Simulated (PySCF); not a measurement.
Species: C5H10F3P.
Atom-mapped SMILES: `[CH3:1][CH2:2][PH:3][CH2:4][CH2:5][C:6]([F:7])([F:8])[F:9]` (hydrogens: H10, H11, H12 on C1; H13, H14 on C2; H15 on P3; H16, H17 on C4; H18, H19 on C5)

Geometry (PBE0-D3(BJ)/def2-SVP, Å), atoms numbered from 1 in this order:
```
atom  x, y, z in Å
C1     2.9263    0.5974   -0.0682
C2     2.0409   -0.3533   -0.8610
P3     0.3403    0.3382   -1.1821
C4    -0.4288   -0.0165    0.4852
C5    -1.8699    0.4433    0.6523
C6    -2.8720   -0.3508   -0.1437
F7    -2.7167   -0.1812   -1.4627
F8    -2.7689   -1.6640    0.0978
F9    -4.1211    0.0150    0.1587
H10    3.9425    0.1896    0.0490
H11    3.0107    1.5749   -0.5682
H12    2.5323    0.7788    0.9445
H13    2.4825   -0.5397   -1.8541
H14    1.9675   -1.3333   -0.3600
H15   -0.1705   -0.7989   -1.8754
H16    0.1854    0.5365    1.2133
H17   -0.3401   -1.0844    0.7416
H18   -2.1785    0.3577    1.7056
H19   -1.9917    1.4979    0.3600
```

All values: PBE0/pcSseg-1 (PySCF, non-relativistic), on one gas-phase PBE0-D3(BJ)/def2-SVP geometry that isn't relaxed in the solvent. The solvent is an IEF-PCM continuum (Bondi radii, 1.10 Å for H, scaled by 1.2). Specific hydrogen bonds and non-electrostatic terms are outside this model.

```json
{"run": "gas", "E − E(gas) (kcal/mol)": "0.00", "HOMO (eV)": "-6.92", "HOMO–LUMO gap (eV)": "7.66", "dipole (D)": "2.72"}
{"run": "P", "E − E(gas) (kcal/mol)": "-3.11", "HOMO (eV)": "-6.88", "HOMO–LUMO gap (eV)": "7.78", "dipole (D)": "3.21"}
{"run": "Q", "E − E(gas) (kcal/mol)": "-3.58", "HOMO (eV)": "-6.88", "HOMO–LUMO gap (eV)": "7.80", "dipole (D)": "3.29"}
```

Question: The runs were made in chloroform and tetrahydrofuran. Which run belongs to which solvent?

Answer: P = chloroform, Q = tetrahydrofuran. The dielectric constants are 4.711 (chloroform), 7.426 (tetrahydrofuran), and the energy falls further as ε rises. In this model the ground state sees the solvent through ε alone.

Question: How constant is the ratio of the lowering to (ε − 1)/(2ε + 1)?

Answer: 
| solvent | (ε − 1)/(2ε + 1) | E − E(gas) (kcal/mol) | ratio (kcal/mol) | polarisation term (kcal/mol) |
| --- | --- | --- | --- | --- |
| chloroform | 0.356 | -3.11 | -8.7 | -3.45 |
| tetrahydrofuran | 0.405 | -3.58 | -8.8 | -4.04 |

The ratio changes by +1.2 % in size from chloroform to tetrahydrofuran. The polarisation term is half the interaction of the solute with the induced surface charges.

Time and hardware: 3 timed runs behind this (PBE0/pcSseg-1 NMR shielding; inputs of 19 atoms) needed 41 to 48 s of wall time each, on one thread of Intel Xeon Platinum 8559C. The hosts were shared with other jobs.
